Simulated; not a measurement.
Computed with an electronic-structure code on PBE0-D4/def2-TZVP structures; ΔE is electronic, products minus reactants. CBS: MP2 limit from def2 TZ/QZ plus the TZ coupled-cluster correction, frozen cores. Functionals use def2-TZVPP. B3LYP here is the variant with VWN-RPA as its local correlation; programs differ in this. For Ga outer-core shells are correlated without core-valence functions, which leaves a few kJ/mol of doubt a bond. Scalar relativity is left out up to krypton. One conformer a species, not always the lowest. Close contacts that the SMILES don't draw, and that count in the energies: Ga···O 2.21 Å in `OB[NH][GaH2]`.

Reaction (ligand exchange at a B–N bond): `OB[NH][GaH2]` + `C=C(N)S` → `C=C(N)SBO` + `[NH2][GaH2]`

`OB[NH][GaH2]`:

Cartesian coordinates in Å:
```
O -0.561 0.798 -0.749
B -1.133 -0.254 0.016
N -0.112 -0.876 0.699
Ga 1.382 0.164 0.101
H -1.113 1.353 -1.298
H -2.310 -0.464 -0.013
H -0.217 -1.655 1.320
H 2.212 -0.404 -1.101
H 1.851 1.339 1.025
```

`C=C(N)S`:

```xyz
9

C     0.687    0.975   -0.035
C    -0.139   -0.070   -0.107
N     0.247   -1.386   -0.287
S    -1.905    0.059   -0.105
H     1.759    0.822    0.015
H     0.321    1.990   -0.056
H    -0.256   -2.061    0.269
H     1.244   -1.534   -0.282
H    -1.959    1.205    0.587
```

`C=C(N)SBO`:

```xyz
12

C     1.394    1.373   -0.487
C     0.735    0.284   -0.100
N     0.345   -0.753   -0.961
S     0.227    0.080    1.585
B    -1.521   -0.430    1.442
O    -2.150   -0.700    0.289
H     1.765    1.469   -1.502
H     1.565    2.190    0.198
H     0.725   -0.652   -1.893
H     0.546   -1.672   -0.588
H    -2.099   -0.518    2.484
H    -1.534   -0.672   -0.468
```

`[NH2][GaH2]`:

Cartesian coordinates in Å:
```
N 0.849 0.391 -0.185
Ga -0.766 -0.353 0.167
H 1.453 0.098 -0.934
H 1.249 1.147 0.345
H -1.221 -1.519 -0.767
H -1.564 0.236 1.373
```

Is it downhill or uphill in electronic energy at CCSD(T)/CBS, and by how much? (Best estimate.)

The calculation gave: Uphill: ΔE = +5.5 kJ/mol.

What do these levels give: PBE-D4, r2SCAN-D4, PBE0-D4, B3LYP-D4, ωB97X-V, B3LYP, HF/def2-TZVPP, MP2/def2-TZVPP, MP2/def2-QZVPP, SCS-MP2/def2-QZVPP, HF/CBS(def2), MP2/CBS(def2)? (Best estimate.)

The calculation gave: PBE-D4 -6.5, r2SCAN-D4 4.5, PBE0-D4 2.6, B3LYP-D4 3.6, ωB97X-V 8.5, B3LYP 6.0, HF/def2-TZVPP 26.4, MP2/def2-TZVPP 7.4, MP2/def2-QZVPP 4.9, SCS-MP2/def2-QZVPP 9.2, HF/CBS(def2) 26.5, MP2/CBS(def2) 3.1 kJ/mol.

Largest T1 diagnostic among the species: 0.014.

In def2-TZVPP, CCSD(T) changes the Hartree–Fock value by −16.6 kJ/mol (the triples alone add −4.3 kJ/mol) and MP2 changes it by −19.1 kJ/mol. From PBE to PBE0 (25 % exact exchange), in def2-TZVPP and without D4, ΔE moves by +9.0 kJ/mol.

Wall times of runs on species here (6 to 12 atoms): PBE-D4/def2-TZVPP single point (4 runs), 0.4 to 3.4 s each on 2 to 4 threads; B3LYP-D4/def2-TZVPP single point (4 runs), 0.6 to 6.5 s each on 2 to 4 threads; wB97X-V/def2-TZVPP single point (4 runs), 1 to 10 s each on 2 to 4 threads; MP2/def2-QZVPP single point (3 runs), 21 to 33 s each on 2 to 4 threads; CCSD(T)/def2-QZVPP single point, 34 s on 4 threads; PBE0-D4/def2-TZVP vibrational analysis (3 runs), 11 s to 2.4 min each on 2 to 4 threads. They ran on various AMD EPYC and Arm Neoverse processors. The hosts were shared, and the program was a development build.
